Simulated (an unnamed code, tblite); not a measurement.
Removing and adding an electron: [closo-2,10-CNB8]+ (CH10B8N⁺). The state is a singlet with charge 1. Geometry: r2SCAN-D4/def2-SVP. The unnamed code, gas phase; energy differences of separate SCF runs; the oxidised species was run as a doublet alone; the reduced species was run as a doublet alone.

```xyz
20

B     1.346   -0.310   -0.662
C    -0.801    0.941   -0.501
B     0.803    1.253    0.162
B     1.025   -0.244    1.111
B     0.202   -1.517    0.034
B    -0.541    0.760    1.178
B     0.514    0.937   -1.500
B    -1.394   -0.560    0.062
N    -0.458   -0.805    1.302
B    -0.353   -0.537   -1.352
H     2.417   -0.674   -1.048
H    -1.572    1.670   -0.774
H     1.252    2.331    0.412
H     1.788   -0.426    2.005
H     0.319   -2.700    0.081
H    -1.078    1.384    2.036
H     0.693    1.626   -2.452
H    -2.538   -0.875    0.124
H    -0.764   -1.314    2.136
H    -0.860   -0.940   -2.356
```

The xTB rows come from tblite. HOMO above LUMO, or a gap near zero within one spin, warns that the state may not be the lowest or that an electron is smeared out.

(1) Estimate orbital energies and vertical ionisation energies and electron affinities at: GFN1-xTB; GFN2-xTB; PBE-D4/def2-TZVP; PBE0-D4/def2-TZVP; ωB97X-V/def2-TZVP.

## Answers

(1) 
```
            level  −HOMO (eV)  vertical IE (eV)  −LUMO (eV)  vertical EA (eV)  HOMO–LUMO gap (eV)  IE − EA (eV)                                     remarks
         GFN1-xTB       16.12             18.75       11.74              9.13                4.38          9.63                                           –
         GFN2-xTB       14.67             17.46       10.62              7.89                4.04          9.58                                           –
 PBE-D4/def2-TZVP       12.55             15.30        7.58              5.13                4.97         10.17  gap within one spin near zero (+2 doublet)
PBE0-D4/def2-TZVP       13.66             15.50        6.71              5.05                6.95         10.45                                           –
ωB97X-V/def2-TZVP       15.90             15.61        4.62              4.86               11.28         10.75                                           –
```

   Raw xTB energy differences between charge states are shifted by several eV; the methods need an empirical correction for them.

Wall-clock times with 20 atoms in the input: PBE-D4/def2-TZVP single point in the unnamed code (3 runs), 14 to 99 s each on 6 threads; PBE0-D4/def2-TZVP single point in the unnamed code (3 runs), 15 to 68 s each on 6 threads; wB97X-V/def2-TZVP single point in the unnamed code (3 runs), 32 s to 3.7 min each on 6 threads. They ran on Intel Xeon at 2.5 GHz. The hosts were shared, and the unnamed code was a development build.
